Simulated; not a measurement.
Polarisability of the astatine ion At5+, [Hg], at imaginary frequency. Calculated with a radial shooting solver on a logarithmic mesh with Libxc functionals: scalar-relativistic Kohn-Sham, LB94 model potential, spin-polarised, spherical densities, finite nucleus; Fermi nuclear charge, rms radius 5.5391 fm. Response by self-consistent Sternheimer equations with the Hartree and adiabatic LDA kernel, the relativistic mass of each level held fixed and spin-orbit coupling left out.

| w (hartree) | alpha1(iw) (bohr^3) | alpha2(iw) (bohr^5) |
|---|---|---|
| 0.00266 | 5.390 | 9.996 |
| 0.0143 | 5.389 | 9.995 |
| 0.0360 | 5.382 | 9.990 |
| 0.0697 | 5.359 | 9.975 |
| 0.118 | 5.301 | 9.935 |
| 0.186 | 5.176 | 9.847 |
| 0.280 | 4.937 | 9.665 |
| 0.413 | 4.529 | 9.309 |
| 0.605 | 3.927 | 8.649 |
| 0.892 | 3.180 | 7.529 |
| 1.35 | 2.388 | 5.886 |
| 2.12 | 1.621 | 3.949 |
| 3.59 | 0.9121 | 2.164 |
| 6.94 | 0.3708 | 0.8549 |
| 17.5 | 0.09296 | 0.1761 |

Static values: alpha1 = 5.390 bohr^3 (0.7988 angstrom^3; uncoupled 9.921), alpha2 = 9.996 bohr^5, alpha3 = 46.17 bohr^7. C6 = 26.82, C8 = 291.4, triple-dipole C9 = 96.63 atomic units. One-pole (London) frequency 4 C6 / (3 alpha1^2) = 1.231 hartree, against 2.875 for minus the highest occupied eigenvalue.

Time and hardware: the calculation behind this took 3.4 s (wall time) on one thread (processor not recorded).
